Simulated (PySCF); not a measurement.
PySCF input (HF/def2-TZVPD):

```python
from pyscf import gto, scf, dft

mol = gto.M(
    atom='''
    C    -1.87008517   -0.11680077    0.04349366
    C    -0.76880887   -1.09583546    0.06149911
    C     0.55821871   -0.84152646    0.02349954
    C     1.05785173    0.45726265   -0.04088759
    N     1.50459616    1.51158234   -0.09400540
    H    -1.54198019    0.92009811   -0.00644816
    H    -2.52664283   -0.32855154   -0.80672025
    H    -2.49066921   -0.25605973    0.93470207
    H    -1.04825455   -2.14359317    0.11088778
    H     1.30749701   -1.62466096    0.04062151
    H     1.90481821    2.43309113   -0.14063354
    ''',
    basis='def2-tzvpd',
    charge=1,
    spin=0,
    verbose=4,
)

mf = scf.RHF(mol).density_fit(auxbasis='def2-universal-jkfit')
mf.conv_tol = 1e-9
mf.max_cycle = 100
mf.max_memory = 1500
mf.kernel()
if not mf.converged:
    mf = mf.newton()
    mf.kernel(mf.make_rdm1())
mf.analyze()
```

Output:

```
PySCF version 2.14.0

[INPUT] verbose = 4
[INPUT] num. atoms = 11
[INPUT] num. electrons = 36
[INPUT] charge = 1
[INPUT] spin (= nelec alpha-beta = 2S) = 0
[INPUT] symmetry False subgroup None
[INPUT] Mole.unit = angstrom
[INPUT] Symbol           X                Y                Z      unit          X                Y                Z       unit  Magmom
[INPUT]  1 C     -1.870085170000  -0.116800770000   0.043493660000 AA   -3.533948800911  -0.220721466438   0.082191105555 Bohr   0.0
[INPUT]  2 C     -0.768808870000  -1.095835460000   0.061499110000 AA   -1.452838206436  -2.070828896987   0.116216474805 Bohr   0.0
[INPUT]  3 C      0.558218710000  -0.841526460000   0.023499540000 AA    1.054880479508  -1.590254535975   0.044407694653 Bohr   0.0
[INPUT]  4 C      1.057851730000   0.457262650000  -0.040887590000 AA    1.999050050097   0.864101175493  -0.077266346994 Bohr   0.0
[INPUT]  5 N      1.504596160000   1.511582340000  -0.094005400000 AA    2.843274670472   2.856476637329  -0.177644460230 Bohr   0.0
[INPUT]  6 H     -1.541980190000   0.920098110000  -0.006448160000 AA   -2.913920248605   1.738733435630  -0.012185256407 Bohr   0.0
[INPUT]  7 H     -2.526642830000  -0.328551540000  -0.806720250000 AA   -4.774662963296  -0.620872428404  -1.524480331641 Bohr   0.0
[INPUT]  8 H     -2.490669210000  -0.256059730000   0.934702070000 AA   -4.706682673787  -0.483882761230   1.766330920364 Bohr   0.0
[INPUT]  9 H     -1.048254550000  -2.143593170000   0.110887780000 AA   -1.980914008329  -4.050804013788   0.209547534761 Bohr   0.0
[INPUT] 10 H      1.307497010000  -1.624660960000   0.040621510000 AA    2.470811257588  -3.070164259673   0.076763528666 Bohr   0.0
[INPUT] 11 H      1.904818210000   2.433091130000  -0.140633540000 AA    3.599584733984   4.597875871809  -0.265758874528 Bohr   0.0

nuclear repulsion = 150.914819791097
number of shells = 95
number of NR pGTOs = 326
number of NR cGTOs = 239
basis = def2-tzvpd
ecp = {}

******** <class 'pyscf.df.df_jk.DFRHF'> ********
method = DFRHF
initial guess = minao
damping factor = 0
level_shift factor = 0
DIIS = <class 'pyscf.scf.diis.CDIIS'>
diis_start_cycle = 1
diis_space = 8
diis_damp = 0
SCF conv_tol = 1e-09
SCF conv_tol_grad = None
SCF max_cycles = 100
direct_scf = False
Set gradient conv threshold to 3.16228e-05
Initial guess from minao.
******** <class 'pyscf.df.df.DF'> ********
auxbasis = def2-universal-jkfit
init E= -210.578139298436
  HOMO = -0.262033931124769  LUMO = -0.00704617308868194  gap/eV = 6.93857
cycle= 1 E= -209.110509046766  delta_E= 1.47  |g|= 0.528  |ddm|= 3.16
  HOMO = -0.644506305538584  LUMO = -0.196816045243757  gap/eV = 12.18227
cycle= 2 E= -209.197193509145  delta_E= -0.0867  |g|= 0.219  |ddm|=  1.4
  HOMO = -0.578798311029729  LUMO = -0.125011547560568  gap/eV = 12.34817
cycle= 3 E= -209.208149757962  delta_E= -0.011  |g|= 0.0866  |ddm|= 0.435
  HOMO = -0.581472521018043  LUMO = -0.120887892163552  gap/eV = 12.53315
cycle= 4 E= -209.210114055731  delta_E= -0.00196  |g|= 0.0342  |ddm|= 0.155
  HOMO = -0.583756389658291  LUMO = -0.122381738864966  gap/eV = 12.55464
cycle= 5 E= -209.210419001671  delta_E= -0.000305  |g|= 0.00643  |ddm|= 0.0416
  HOMO = -0.58403967591471  LUMO = -0.12211511784821  gap/eV = 12.56961
cycle= 6 E= -209.210457170332  delta_E= -3.82e-05  |g|= 0.00277  |ddm|= 0.0251
  HOMO = -0.584059752398844  LUMO = -0.121823137828784  gap/eV = 12.57810
[...]
cycle= 12 E= -209.21046941901  delta_E= -4.7e-10  |g|= 9.36e-06  |ddm|= 7.94e-05
  HOMO = -0.584123679470331  LUMO = -0.121831122850594  gap/eV = 12.57962
Extra cycle  E= -209.210469419054  delta_E= -4.42e-11  |g|= 4.71e-06  |ddm|= 3.21e-05
converged SCF energy = -209.210469419054
**** SCF Summaries ****
Total Energy =                        -209.210469419054448
Nuclear Repulsion Energy =             150.914819791096534
One-electron Energy =                 -572.213255018882023
Two-electron Energy =                  212.087965808731013
Two-electron Coulomb Energy =          241.294743057528564
DFT Exchange-Correlation Energy =      -29.206777248797550
HOMO-LUMO gap [eV] =                    12.579621212352361
**** MO energy ****
MO #1   energy= -15.8570473137821  occ= 2
MO #2   energy= -11.5872889902087  occ= 2
MO #3   energy= -11.4873502649942  occ= 2
MO #4   energy= -11.4541390169016  occ= 2
MO #5   energy= -11.4057778392921  occ= 2
MO #6   energy= -1.5230356632254   occ= 2
MO #7   energy= -1.31513820720202  occ= 2
MO #8   energy= -1.18217743675394  occ= 2
MO #9   energy= -1.09879059474144  occ= 2
MO #10  energy= -1.03002019503405  occ= 2
MO #11  energy= -0.885189794899904 occ= 2
MO #12  energy= -0.853050599496337 occ= 2
MO #13  energy= -0.799184628981281 occ= 2
MO #14  energy= -0.765060804928624 occ= 2
MO #15  energy= -0.748197169982522 occ= 2
MO #16  energy= -0.728058181146638 occ= 2
MO #17  energy= -0.715037840673446 occ= 2
MO #18  energy= -0.584123679470331 occ= 2
MO #19  energy= -0.121831122850594 occ= 0
MO #20  energy= -0.0807502439578032 occ= 0
MO #21  energy= -0.0716920191756659 occ= 0
MO #22  energy= -0.0464331294974019 occ= 0
MO #23  energy= -0.0374123133304834 occ= 0
MO #24  energy= -0.0237792718997109 occ= 0
MO #25  energy= -0.00216706999211343 occ= 0
MO #26  energy= 0.0182642399304066 occ= 0
MO #27  energy= 0.0216157539632138 occ= 0
MO #28  energy= 0.0280815412493631 occ= 0
MO #29  energy= 0.0299051222849068 occ= 0
MO #30  energy= 0.0368379759472953 occ= 0
MO #31  energy= 0.0646712901654817 occ= 0
MO #32  energy= 0.073278237689515  occ= 0
MO #33  energy= 0.0869970916213672 occ= 0
MO #34  energy= 0.0889750201920521 occ= 0
MO #35  energy= 0.090641810832427  occ= 0
MO #36  energy= 0.096447947393221  occ= 0
MO #37  energy= 0.114005252962656  occ= 0
MO #38  energy= 0.136023208141508  occ= 0
MO #39  energy= 0.137575814132997  occ= 0
MO #40  energy= 0.144313730512388  occ= 0
MO #41  energy= 0.154986435900947  occ= 0
MO #42  energy= 0.174064503663602  occ= 0
MO #43  energy= 0.17871319525741   occ= 0
MO #44  energy= 0.181334947190948  occ= 0
MO #45  energy= 0.185400412242914  occ= 0
MO #46  energy= 0.188101760347235  occ= 0
MO #47  energy= 0.202175261113508  occ= 0
MO #48  energy= 0.207328393739031  occ= 0
MO #49  energy= 0.213796854521319  occ= 0
MO #50  energy= 0.234477476579315  occ= 0
MO #51  energy= 0.235374326788438  occ= 0
MO #52  energy= 0.235429710667118  occ= 0
MO #53  energy= 0.256206002868521  occ= 0
MO #54  energy= 0.2590190033615    occ= 0
MO #55  energy= 0.260788572153715  occ= 0
MO #56  energy= 0.280774613737491  occ= 0
MO #57  energy= 0.299949975144608  occ= 0
MO #58  energy= 0.302046618292017  occ= 0
MO #59  energy= 0.318763158239808  occ= 0
MO #60  energy= 0.328339996406444  occ= 0
MO #61  energy= 0.332799961402555  occ= 0
MO #62  energy= 0.335566683889939  occ= 0
MO #63  energy= 0.350099246748571  occ= 0
MO #64  energy= 0.350529876812839  occ= 0
MO #65  energy= 0.36007698940064   occ= 0
MO #66  energy= 0.377605340999138  occ= 0
MO #67  energy= 0.380670175532315  occ= 0
MO #68  energy= 0.381766810534547  occ= 0
MO #69  energy= 0.395565800147416  occ= 0
MO #70  energy= 0.403774027379633  occ= 0
MO #71  energy= 0.403785704262975  occ= 0
MO #72  energy= 0.414023693831618  occ= 0
MO #73  energy= 0.44735149239169   occ= 0
MO #74  energy= 0.451913759735822  occ= 0
MO #75  energy= 0.455041678012409  occ= 0
MO #76  energy= 0.461987770433089  occ= 0
MO #77  energy= 0.474127536527152  occ= 0
MO #78  energy= 0.48710376049882   occ= 0
MO #79  energy= 0.493504227266378  occ= 0
MO #80  energy= 0.521916364796306  occ= 0
MO #81  energy= 0.545289117421768  occ= 0
MO #82  energy= 0.547684825950036  occ= 0
MO #83  energy= 0.569694470382486  occ= 0
MO #84  energy= 0.602259104000051  occ= 0
MO #85  energy= 0.606119714867832  occ= 0
MO #86  energy= 0.608447278304126  occ= 0
MO #87  energy= 0.622890689476876  occ= 0
MO #88  energy= 0.643050136154892  occ= 0
MO #89  energy= 0.656068543788284  occ= 0
MO #90  energy= 0.658030545633619  occ= 0
MO #91  energy= 0.68298996736232   occ= 0
MO #92  energy= 0.694541548463386  occ= 0
MO #93  energy= 0.704174840654936  occ= 0
MO #94  energy= 0.718013945109393  occ= 0
MO #95  energy= 0.732660266010705  occ= 0
MO #96  energy= 0.737142560013455  occ= 0
MO #97  energy= 0.740586631295188  occ= 0
MO #98  energy= 0.766499386459779  occ= 0
MO #99  energy= 0.783040815361821  occ= 0
MO #100 energy= 0.789856027991866  occ= 0
MO #101 energy= 0.793949398960055  occ= 0
MO #102 energy= 0.867232832151772  occ= 0
MO #103 energy= 0.872862716407894  occ= 0
MO #104 energy= 0.888776971209845  occ= 0
MO #105 energy= 0.898143216834703  occ= 0
MO #106 energy= 0.898956900056766  occ= 0
MO #107 energy= 0.929103093535269  occ= 0
```
